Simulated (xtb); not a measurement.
xtb input (GFN2-xTB):

```bash
xtb mol.xyz --gfn 2 --sp --chrg 0 --uhf 2
```
mol.xyz:
```
3

Os    -0.00000000    -0.00000000    -0.38114701
O      0.00000000     0.00000000     2.56525717
C      0.00000000     0.00000000     1.40751920
```

End of the output:

```
         :::::::::::::::::::::::::::::::::::::::::::::::::::::
         ::                     SUMMARY                     ::
         :::::::::::::::::::::::::::::::::::::::::::::::::::::
         :: total energy              -9.357816684370 Eh    ::
         :: gradient norm              0.050769351325 Eh/a0 ::
         :: HOMO-LUMO gap              2.687688026027 eV    ::
         ::.................................................::
         :: SCC energy                -9.449162064506 Eh    ::
         :: -> isotropic ES           -0.002360336923 Eh    ::
         :: -> anisotropic ES          0.006237525383 Eh    ::
         :: -> anisotropic XC         -0.022423192336 Eh    ::
         :: -> dispersion             -0.001389214620 Eh    ::
         :: repulsion energy           0.091345380136 Eh    ::
         :: add. restraining           0.000000000000 Eh    ::
         :: total charge               0.000000000005 e     ::
         :::::::::::::::::::::::::::::::::::::::::::::::::::::

           -------------------------------------------------
          |                Property Printout                |
           -------------------------------------------------

    * Orbital Energies and Occupations

         #    Occupation            Energy/Eh            Energy/eV
      -------------------------------------------------------------
         1        2.0000           -0.7060160             -19.2117
Note: The following floating-point exceptions are signalling: IEEE_UNDERFLOW_FLAG IEEE_DENORMAL
normal termination of xtb
         2        2.0000           -0.5836221             -15.8812
         3        2.0000           -0.5258820             -14.3100
         4        2.0000           -0.5258820             -14.3100
         5        2.0000           -0.4649812             -12.6528
         6        1.9918           -0.3266233              -8.8879
         7        1.9918           -0.3266233              -8.8879
         8        1.5082           -0.3221038              -8.7649
         9        1.5082           -0.3221038              -8.7649
        10        1.0000           -0.3050439              -8.3007 (HOMO)
        11                         -0.2062732              -5.6130 (LUMO)
        12                         -0.2062732              -5.6130
        13                         -0.0750692              -2.0427
        14                          0.0031154               0.0848
        15                          0.0031154               0.0848
        16                          0.6859918              18.6668
        17                          0.8033287              21.8597
      -------------------------------------------------------------
                  HL-Gap            0.0987707 Eh            2.6877 eV
             Fermi-level           -0.2888655 Eh           -7.8604 eV

     #   Z          covCN         q      C6AA      α(0)
     1  76 Os       0.935     0.116   473.070    47.258
     2   8 O        0.861    -0.211    18.247     5.727
     3   6 C        1.785     0.096    28.830     8.679

 Mol. C6AA /au·bohr⁶  :        966.081013
 Mol. C8AA /au·bohr⁸  :      89009.592373
 Mol. α(0) /au        :         61.664211

Wiberg/Mayer (AO) data.
largest (>0.10) Wiberg bond orders for each atom

 ---------------------------------------------------------------------------
     #   Z sym  total        # sym  WBO       # sym  WBO       # sym  WBO
 ---------------------------------------------------------------------------
     1  76 Os   2.266 --     3 C    1.800     2 O    0.466
     2   8 O    2.440 --     3 C    1.974     1 Os   0.466
     3   6 C    3.774 --     2 O    1.974     1 Os   1.800
 ---------------------------------------------------------------------------

Topologies differ in total number of bonds
Writing topology from bond orders to xtbtopo.mol

molecular dipole:
                 x           y           z       tot (Debye)
 q only:        0.000       0.000      -0.852
   full:        0.000       0.000      -2.770       7.040
molecular quadrupole (traceless):
                xx          xy          yy          xz          yz          zz
 q only:        2.113       0.000       2.113       0.000       0.000      -4.225
  q+dip:        0.237       0.000       0.237      -0.000      -0.000      -0.475
   full:        0.808      -0.000       0.808      -0.000      -0.000      -1.616

           -------------------------------------------------
          | TOTAL ENERGY               -9.357816684370 Eh   |
          | GRADIENT NORM               0.050769351325 Eh/α |
          | HOMO-LUMO GAP               2.687688026027 eV   |
           -------------------------------------------------

------------------------------------------------------------------------
------------------------------------------------------------------------
 total:
 SCF:
```
